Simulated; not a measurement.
Cn, configuration [Rn] 5f14 6d10 7s2 (a chosen configuration; the ground configuration is not known).

Method: Dirac Kohn-Sham, BLYP, spin-unpolarised, spherical densities, finite nucleus; Fermi nuclear charge, rms radius 6.07 fm; computed with a radial shooting solver on a logarithmic mesh with Libxc functionals.

Energy parts (eV):
total: -1288671.16
kinetic: 1839001.64
electron-nucleus: -3568502.65
Hartree: 460015.59
exchange-correlation: -19185.73

Orbitals (lengths in bohr, moments of r in powers of bohr; r(90%) holds 90 % of the orbital's charge):
orbital,occ.,eigenvalue (eV),r(90%)
1s1/2,2,-191348.0,0.0187
2s1/2,2,-38865.91,0.0652
2p1/2,2,-37907.09,0.0548
2p3/2,4,-27064.26,0.0728
3s1/2,2,-10402.20,0.159
3p1/2,2,-9922.240,0.151
3p3/2,4,-7302.471,0.184
3d3/2,4,-6538.481,0.163
3d5/2,6,-6090.717,0.171
4s1/2,2,-2962.524,0.329
4p1/2,2,-2725.663,0.326
4p3/2,4,-1980.001,0.387
4d3/2,4,-1608.805,0.383
4d5/2,6,-1488.352,0.399
4f5/2,6,-1001.156,0.381
4f7/2,8,-965.7453,0.388
5s1/2,2,-762.4852,0.639
5p1/2,2,-656.3090,0.654
5p3/2,4,-443.0694,0.774
5d3/2,4,-287.7654,0.833
5d5/2,6,-257.5865,0.870
5f5/2,6,-74.8759,1.06
5f7/2,8,-68.5589,1.09
6s1/2,2,-134.3295,1.31
6p1/2,2,-96.2015,1.41
6p3/2,4,-52.3402,1.76
6d3/2,4,-10.0096,2.54
6d5/2,6,-6.8362,2.83
7s1/2,2,-9.2265,3.66
7p1/2,0,-2.7013,5.27

The highest occupied level is 6d5/2 at -6.836 eV. The electron density at the nucleus is 3.5e+07 e/bohr^3.

Timing: the run behind this took 0.34 s of wall time on one thread (processor not recorded).
